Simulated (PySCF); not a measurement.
**Core-level binding energies of `C[S+](C)[AlH2-][NH][SiH3]`**

Compound: C2H12AlNSSi.
Atom-mapped SMILES: `[CH3:1][S+:2]([CH3:3])[AlH2-:4][NH:5][SiH3:6]`

Theory: delta-SCF UKS SCAN, pcX-2 on the ionised atom, pcseg-1 elsewhere, spin-free X2C in PySCF 2.14.0. These are vertical core ionisation energies against the vacuum level, from separate self-consistent calculations with and without the core hole.

What binding energy does each computed site have?

| atom(s) | bonded to | level | binding energy (eV) | 2p1/2 (eV) | count |
| --- | --- | --- | --- | --- | --- |
| Si6 | N and 3 H | Si 2p3/2 | 106.33 | 106.96 | 1 |
| C1/C3 | S and 3 H | C 1s | 291.85 | – | 2 |
| N5 | H, Si and Al | N 1s | 403.09 | – | 1 |
| Al4 | N, S and 2 H | Al 1s | 1565.57 | – | 1 |
| Si6 | N and 3 H | Si 1s | 1846.22 | – | 1 |
| S2 | 2 C and Al | S 1s | 2478.19 | – | 1 |

Express the binding energy of Si 1s of Si6 in atomic units and per mole.

1846.22 eV = 67.8473 Eh = 178133 kJ/mol.

Topologically equivalent atoms share the value of their first member; where this conformer doesn't relate them by symmetry, their own values could differ. Not every level is listed. For 2p shells one spin-free hole was relaxed; a mean-field spin–orbit operator and the ground-state splitting of the three 2p orbitals were then diagonalised within the shell. The shell's mean is (2 × 2p3/2 + 2p1/2)/3, and the degeneracies 2j + 1 give areas of 2:1. 2p1/2 minus 2p3/2 (ligand field included): Si 0.62 eV. Geometry: PBE0-D3(BJ)/def2-SVP, one conformer, isolated molecule.

The run took 84 s of wall time on one thread, Arm Neoverse V1 (aarch64), on a shared host, and the process peaked at 0.88 GiB of memory.

Conformer computed: `[CH3:1][S+:2]([CH3:3])[AlH2-:4][NH:5][SiH3:6]`: C1–S2–Al4–N5 60°, S2–Al4–N5–Si6 83°.
